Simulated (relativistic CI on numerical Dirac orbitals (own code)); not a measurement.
Energy levels of Ac73+

Calculated at this level of theory: Dirac-Coulomb-Breit CI, orbitals from a KLI potential per configuration, a model potential for QED, unscaled Slater integrals (own radial code, finite nucleus).

CI space (outside the closed core [Ne]): 3s2 3p4, 3s2 3p3 3d, 3s 3p5, 3p6, 3s 3p4 3d, 3s 3p3 3d2, 3p5 3d, 3s2 3p2 3d 4p, 3s2 3p3 4s, 3s 3p3 3d 4s, 3p5 4s, 3s2 3p3 4p, 3s2 3p2 3d2, 3s2 3p 3d3, 3s 3p2 3d3, 3s2 3p 3d2 4s, 3s2 3p 3d2 4p, 3p4 3d2, 3p3 3d3, 3p3 3d2 4s, 3p3 3d2 4p. Double excitations out of closed p, d and f shells are left out; levels of such configurations are missing from the list, as are those of other unlisted configurations, and high levels can miss mixing partners.

The lowest level is 3s2 3p4 3P_2, with 67 % of that term; Hund's rules for 3s2 3p4 give 3P with J = 2, in agreement.

| No. | Configuration | Term | J | E (eV) | % | Landé g | jj configuration (%) |
| --- | --- | --- | --- | --- | --- | --- | --- |
| 1 | 3s2 3p4 | 3P | 2 | 0.00 | 67 | 1.318 | 3p3/2^2 (100) |
| 2 | 3s2 3p4 | 1S | 0 | 25.42 | 65 |  | 3p3/2^2 (99) |
| 3 | 3s2 3p3 3d | 3D° | 2 | 298.04 | 32 | 1.038 | 3p3/2 3d3/2 (100) |
| 4 | 3s2 3p3 3d | 3D° | 1 | 309.60 | 35 | 1.074 | 3p3/2 3d3/2 (100) |
| 5 | 3s2 3p3 3d | 3F° | 3 | 309.69 | 27 | 1.063 | 3p3/2 3d3/2 (99) |
| 6 | 3s2 3p3 3d | 3P° | 0 | 309.83 | 64 |  | 3p3/2 3d3/2 (100) |
| 7 | 3s2 3p3 3d | 3F° | 4 | 491.26 | 51 | 1.237 | 3p3/2 3d5/2 (100) |
| 8 | 3s2 3p3 3d | 3D° | 2 | 502.08 | 34 | 1.212 | 3p3/2 3d5/2 (99) |
| 9 | 3s2 3p3 3d | 3D° | 3 | 524.74 | 46 | 1.206 | 3p3/2 3d5/2 (99) |
| 10 | 3s2 3p3 3d | 3D° | 1 | 539.94 | 32 | 1.060 | 3p3/2 3d5/2 (99) |
| 11 | 3s2 3p2 3d2 | 3F | 2 | 609.71 | 41 | 0.759 | 3p1/2^2 3d3/2^2 (100) |
| 12 | 3s2 3p2 3d2 | 3P | 0 | 642.99 | 59 |  | 3p1/2^2 3d3/2^2 (99) |
| 13 | 3s2 3p2 3d2 | 3F | 3 | 810.33 | 33 | 1.065 | 3p1/2^2 3d3/2 3d5/2 (99) |
| 14 | 3s2 3p2 3d2 | 3P | 2 | 824.33 | 23 | 1.157 | 3p1/2^2 3d3/2 3d5/2 (99) |
| 15 | 3s2 3p2 3d2 | 1G | 4 | 830.06 | 26 | 1.042 | 3p1/2^2 3d3/2 3d5/2 (99) |
| 16 | 3s2 3p2 3d2 | 3P | 1 | 831.53 | 38 | 1.492 | 3p1/2^2 3d3/2 3d5/2 (99) |
| 17 | 3s2 3p4 | 3P | 1 | 864.05 | 99 | 1.482 | 3p1/2 3p3/2^3 (99) |
| 18 | 3s2 3p4 | 1D | 2 | 875.56 | 67 | 1.139 | 3p1/2 3p3/2^3 (99) |
| 19 | 3s2 3p2 3d2 | 3F | 4 | 1022.00 | 32 | 1.173 | 3p1/2^2 3d5/2^2 (99) |
| 20 | 3s2 3p2 3d2 | 3P | 2 | 1034.51 | 22 | 1.192 | 3p1/2^2 3d5/2^2 (99) |
| 21 | 3s2 3p2 3d2 | 3P | 0 | 1068.19 | 62 |  | 3p1/2^2 3d5/2^2 (99) |
| 22 | 3s 3p5 | 3P° | 2 | 1112.75 | 84 | 1.450 | 3s 3p3/2^3 (84) |
| 23 | 3s 3p5 | 1P° | 1 | 1133.64 | 27 | 1.175 | 3p1/2 3p3/2^2 3d3/2 (56) |
| 24 | 3s2 3p3 3d | 3F° | 2 | 1148.98 | 44 | 1.025 | 3p1/2 3p3/2^2 3d3/2 (98) |
| 25 | 3s2 3p3 3d | 5D° | 0 | 1151.03 | 55 |  | 3p1/2 3p3/2^2 3d3/2 (99) |
| 26 | 3s2 3p3 3d | 3D° | 1 | 1155.72 | 38 | 1.023 | 3p1/2 3p3/2^2 3d3/2 (76) |
| 27 | 3s2 3p3 3d | 3G° | 3 | 1158.88 | 37 | 1.051 | 3p1/2 3p3/2^2 3d3/2 (99) |
| 28 | 3s2 3p3 3d | 3G° | 4 | 1167.71 | 50 | 1.032 | 3p1/2 3p3/2^2 3d3/2 (100) |
| 29 | 3s2 3p3 3d | 3F° | 2 | 1186.30 | 68 | 0.788 | 3p1/2 3p3/2^2 3d3/2 (98) |
| 30 | 3s2 3p3 3d | 3D° | 3 | 1204.31 | 35 | 1.152 | 3p1/2 3p3/2^2 3d3/2 (99) |
| 31 | 3s2 3p3 3d | 3D° | 2 | 1216.25 | 33 | 1.240 | 3p1/2 3p3/2^2 3d3/2 (88) |
| 32 | 3s2 3p3 3d | 3S° | 1 | 1225.24 | 29 | 1.356 | 3p1/2 3p3/2^2 3d3/2 (88) |
| 33 | 3s2 3p3 3d | 3D° | 1 | 1241.61 | 32 | 0.981 | 3p1/2 3p3/2^2 3d3/2 (77) |
| 34 | 3s2 3p3 3d | 5D° | 4 | 1337.05 | 53 | 1.291 | 3p1/2 3p3/2^2 3d5/2 (100) |
| 35 | 3s2 3p3 3d | 3D° | 3 | 1337.25 | 53 | 1.306 | 3p1/2 3p3/2^2 3d5/2 (99) |
| 36 | 3s2 3p3 3d | 3F° | 4 | 1352.83 | 71 | 1.167 | 3p1/2 3p3/2^2 3d5/2 (99) |
| 37 | 3s2 3p3 3d | 3G° | 5 | 1356.35 | 100 | 1.180 | 3p1/2 3p3/2^2 3d5/2 (100) |
| 38 | 3s2 3p3 3d | 3D° | 1 | 1358.97 | 49 | 0.855 | 3p1/2 3p3/2^2 3d5/2 (99) |
| 39 | 3s2 3p3 3d | 1S° | 0 | 1361.73 | 56 |  | 3p1/2 3p3/2^2 3d5/2 (99) |
| 40 | 3s2 3p3 3d | 3D° | 2 | 1380.87 | 44 | 1.273 | 3p1/2 3p3/2^2 3d5/2 (99) |
| 41 | 3s2 3p3 3d | 1F° | 3 | 1389.29 | 36 | 1.103 | 3p1/2 3p3/2^2 3d5/2 (99) |
| 42 | 3s 3p4 3d | 5D | 2 | 1391.15 | 32 | 1.385 | 3s 3p3/2^2 3d3/2 (93) |
| 43 | 3s2 3p3 3d | 3D° | 2 | 1393.66 | 48 | 1.121 | 3p1/2 3p3/2^2 3d5/2 (98) |
| 44 | 3s 3p4 3d | 5P | 1 | 1396.20 | 36 | 1.692 | 3s 3p3/2^2 3d3/2 (93) |
| 45 | 3s2 3p3 3d | 3S° | 1 | 1396.64 | 40 | 1.335 | 3p1/2 3p3/2^2 3d5/2 (97) |
| 46 | 3s 3p4 3d | 5D | 3 | 1403.03 | 31 | 1.286 | 3s 3p3/2^2 3d3/2 (94) |
| 47 | 3s2 3p3 3d | 1F° | 3 | 1404.17 | 46 | 1.097 | 3p1/2 3p3/2^2 3d5/2 (98) |
| 48 | 3s2 3p3 3d | 3P° | 2 | 1406.49 | 46 | 1.227 | 3p1/2 3p3/2^2 3d5/2 (97) |
| 49 | 3s 3p4 3d | 3F | 4 | 1410.05 | 38 | 1.200 | 3s 3p3/2^2 3d3/2 (94) |
| 50 | 3s 3p4 3d | 3D | 1 | 1428.95 | 39 | 1.059 | 3s 3p3/2^2 3d3/2 (74) |
| 51 | 3s2 3p2 3d2 | 5G | 2 | 1438.33 | 16 | 0.875 | 3p1/2 3p3/2 3d3/2^2 (56) |
| 52 | 3s 3p4 3d | 3P | 0 | 1442.74 | 57 |  | 3s 3p3/2^2 3d3/2 (74) |
| 53 | 3s 3p4 3d | 3D | 1 | 1445.57 | 33 | 0.431 | 3s 3p3/2^2 3d3/2 (53) |
| 54 | 3s 3p4 3d | 3G | 3 | 1447.21 | 21 | 0.956 | 3s 3p3/2^2 3d3/2 (67) |
| 55 | 3s 3p4 3d | 3D | 2 | 1452.20 | 34 | 1.131 | 3s 3p3/2^2 3d3/2 (83) |
| 56 | 3s2 3p2 3d2 | 5G | 3 | 1472.52 | 26 | 0.943 | 3p1/2 3p3/2 3d3/2^2 (84) |
| 57 | 3s2 3p2 3d2 | 3H | 4 | 1476.29 | 36 | 0.979 | 3p1/2 3p3/2 3d3/2^2 (95) |
| 58 | 3s2 3p2 3d2 | 5F | 1 | 1479.03 | 26 | 0.534 | 3p1/2 3p3/2 3d3/2^2 (54) |
| 59 | 3s 3p4 3d | 3D | 2 | 1483.17 | 18 | 0.898 | 3s 3p3/2^2 3d3/2 (53) |
| 60 | 3s2 3p2 3d2 | 3P | 1 | 1523.39 | 35 | 1.497 | 3p1/2 3p3/2 3d3/2^2 (89) |
| 61 | 3s2 3p2 3d2 | 3F | 2 | 1525.78 | 25 | 1.102 | 3p1/2 3p3/2 3d3/2^2 (94) |
| 62 | 3s2 3p2 3d2 | 3F | 3 | 1539.34 | 21 | 1.064 | 3p1/2 3p3/2 3d3/2^2 (81) |
| 63 | 3s2 3p2 3d2 | 3D | 1 | 1541.53 | 26 | 1.046 | 3p1/2 3p3/2 3d3/2^2 (81) |
| 64 | 3s2 3p2 3d2 | 3D | 2 | 1544.88 | 20 | 1.116 | 3p1/2 3p3/2 3d3/2^2 (82) |
| 65 | 3s2 3p2 3d2 | 3P | 0 | 1553.01 | 44 |  | 3p1/2 3p3/2 3d3/2^2 (76) |
| 66 | 3s 3p4 3d | 5F | 5 | 1581.09 | 66 | 1.314 | 3s 3p3/2^2 3d5/2 (96) |
| 67 | 3s 3p4 3d | 3F | 4 | 1584.33 | 45 | 1.321 | 3s 3p3/2^2 3d5/2 (95) |
| 68 | 3s 3p4 3d | 3P | 0 | 1610.01 | 65 |  | 3s 3p3/2^2 3d5/2 (89) |
| 69 | 3s 3p4 3d | 3P | 1 | 1615.84 | 41 | 1.526 | 3s 3p3/2^2 3d5/2 (90) |
| 70 | 3s 3p4 3d | 3D | 3 | 1616.46 | 28 | 1.187 | 3s 3p3/2^2 3d5/2 (82) |

Energies count from the lowest computed level; ° marks odd parity. Filled j subshells are mostly left out of the jj labels.

The mean weight of the leading LS term, summed over parents, in these 70 levels is 43 %, and that of the leading jj configuration (from the same eigenvectors) 91 %, so jj coupling describes them better and the LS labels are nominal.

At this charge energies of transitions that change n are usually good to better than 1 %, and those within a shell (Δn = 0) to a few per cent.

LS names give the leading component of a level, which can be under half, so a name can repeat, a term be missing and a line seem to break the LS rules.

Time and hardware: the calculation behind this took 2.4 s of wall time on one thread of Intel Xeon Platinum 8375C (Ice Lake). The host was shared with other jobs.
